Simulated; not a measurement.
Values are calculated unless marked as measured or tabulated.
Correlation energies from several functionals, in hartree. Species: Be+ [He] 2s1; B+ [He] 2s2; In2+ [Kr] 4d10 5s1; Cu+ [Ar] 3d10. Code: a radial shooting solver on a logarithmic mesh with Libxc functionals. Model: non-relativistic Kohn-Sham, PBE, spin-polarised, spherical densities, point nucleus. Every spin shell is full or empty, so the densities are truly spherical. Functionals are evaluated on that one density, not self-consistently.

functional        Be+         B+     In2+      Cu+
PW92         -0.17273   -0.25217  -4.5663  -2.5138
Chachiyo     -0.16931   -0.24653  -4.5064  -2.4748
PBEsol      -0.068684   -0.11270  -2.8732  -1.5187
LYP         -0.061587   -0.10693  -2.4153  -1.3502
P86         -0.054681   -0.10104  -2.8740  -1.5020
AM05         -0.15102   -0.22108  -4.2552  -2.3143
OP (B88)    -0.068490   -0.11254  -2.3509  -1.3063
TPSS        -0.052096  -0.093528  -2.5413  -1.3293
SCAN        -0.050338  -0.091128  -2.5305  -1.3407
B95         -0.062141   -0.10625  -3.0993  -1.5851
Tao-Mo      -0.037114  -0.070574  -2.4548  -1.2637

Cost: 4 timed runs behind this needed 0.13 to 0.31 s of wall time each, on one thread (processor not recorded).
